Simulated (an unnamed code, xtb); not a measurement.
PBE against PBE0 for C4H5Si (SMILES C1=C[SiH]C=C1), multiplicity 2. Each level is taken at its own relaxed geometries (xtb for GFN2-xTB; the unnamed code for the rest; where no basis is named, def2-TZVP; DFT functionals carry a dispersion term only where D3 is named).

The structure compared is the lowest at PBE0 among those that both levels reach and that pass the checks made (modes over 15 cm⁻¹, clear bonding, no singlet with degenerate open orbitals and, where defined, T1 under 0.022 for singlets or 0.03 for open shells and <S²> within 0.1 of the pure value). Its geometry at PBE0:

```xyz
10

C     -0.3400    -1.1425    -0.0272
C      0.9902    -0.9338    -0.2347
Si     1.1957     0.8520    -0.0206
C     -0.5545     1.2452     0.2229
C     -1.1716     0.0306     0.2191
H     -0.7895    -2.1311    -0.0315
H      1.6977    -1.7304    -0.4121
H      2.2792     1.7252    -0.5210
H     -1.0712     2.1753     0.4081
H     -2.2360    -0.0906     0.3970
```
Charge 0, spin multiplicity 2.

```json
[
 {"quantity": "shortest C–C bond (Å)", "GFN2-xTB": "1.371", "PBE": "1.375", "PBE0": "1.362", "PBE − PBE0": "+0.012"},
 {"quantity": "longest C–C bond (Å)", "GFN2-xTB": "1.426", "PBE": "1.464", "PBE0": "1.459", "PBE − PBE0": "+0.005"},
 {"quantity": "mean C–H bond (Å)", "GFN2-xTB": "1.078", "PBE": "1.090", "PBE0": "1.083", "PBE − PBE0": "+0.007"},
 {"quantity": "mean C–Si bond (Å)", "GFN2-xTB": "1.833", "PBE": "1.820", "PBE0": "1.810", "PBE − PBE0": "+0.009"},
 {"quantity": "mean Si–H bond (Å)", "GFN2-xTB": "1.448", "PBE": "1.489", "PBE0": "1.479", "PBE − PBE0": "+0.010"},
 {"quantity": "highest mode (cm⁻¹)", "GFN2-xTB": "3106", "PBE": "3166", "PBE0": "3249", "PBE − PBE0": "-83"},
 {"quantity": "harmonic zero-point energy (kcal/mol)", "GFN2-xTB": "44.46", "PBE": "43.84", "PBE0": "45.35", "PBE − PBE0": "-1.51"}
]
```

The ab initio and DFT runs are unrestricted. Only some starts were tried; other isomers or loose complexes may lie lower. Modes are matched by rank, not by symmetry. 

PBE0 is itself an approximate functional, so these are differences between two approximations. Differences are taken before rounding.
Like structures have the same bonds, angles within 12° and torsions within 30°; open shells and d-metal species must also agree within 0.045 Å and 12 % in the top mode, and such a diatomic may not be both longer by over 0.015 Å and stiffer by over 3 % at one level, to screen out the grossest mismatches of electronic state.
GFN2-xTB: This xTB method has no spin polarisation; the multiplicity only sets the occupations.
Bonds are judged by distance (1.2 times the sum of covalent radii, 1.32 for bridging hydrogen, 1.5 where pieces are held stiffly; atoms across a flat four-ring of two O, N, S or halogen bridges, and doubly bridged s-block atoms, are not joined).
